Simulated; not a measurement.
CH5Cl2NSi, closed shell: at the end structure of a reaction step.

Input (in.yaml):

```yaml
crystal:
  periodic: [false, false, false]
  atoms:
    - {symbol: Si, position_ang: [-0.305146, -1.188843, -0.511716]}
    - {symbol: Cl, position_ang: [1.336718, -2.305479, 0.030208]}
    - {symbol: Cl, position_ang: [-0.768423, -1.655764, -2.443860]}
    - {symbol: H, position_ang: [-1.383258, -1.603226, 0.403476]}
    - {symbol: N, position_ang: [-0.063959, 0.481433, -0.440089]}
    - {symbol: C, position_ang: [0.187901, 1.190509, 0.799775]}
    - {symbol: H, position_ang: [0.276318, 0.948456, -1.265862]}
    - {symbol: H, position_ang: [1.253841, 1.265862, 1.041291]}
    - {symbol: H, position_ang: [-0.300900, 0.669022, 1.626556]}
    - {symbol: H, position_ang: [-0.233294, 2.198029, 0.760121]}
basis:
  gaussian: {orbitals: STO-3G}
hamiltonian: {xc: hf}
```

Command:

```bash
dft run in.yaml --threads 8 --pin off --events-out ev --progress --plain --max-ram 19148MiB
```

The run's output:

```
Functional definition: HF
  name "HF"
  cite "Fock, Z. Phys. 61, 126 (1930) doi:10.1007/BF01340294"
  parent pbe
  exchange = exact_x
  correlation = 0
501 factors; integrals over basis functions are off by at most 3.0e-5 eV
mean field evaluation 1: about -35071.7763 eV, gradient 2.2e1 eV
mean field evaluation 2: about -35071.9163 eV, gradient 2.2e1 eV
mean field evaluation 4: about -35074.1641 eV, gradient 1.1e0 eV
mean field evaluation 8: about -35074.1707 eV, gradient 2.0e-2 eV
mean field -35074.17074434 eV, -1288.9520007275 hartree, gradient 5.7e-5 eV, S^2 0.000000; 0 other end points of the search recorded, 0 dependent functions left out
reference -35074.17074434 eV, -1288.9520007275 hartree; 33, 33 occupied and 9, 9 virtual orbitals, 501 factors
Total energy: -35074.17074434 eV, -1288.9520007275 hartree
```

The run took about 0.1 s on 8 CPU threads of an AMD EPYC 9R45 (shared host).
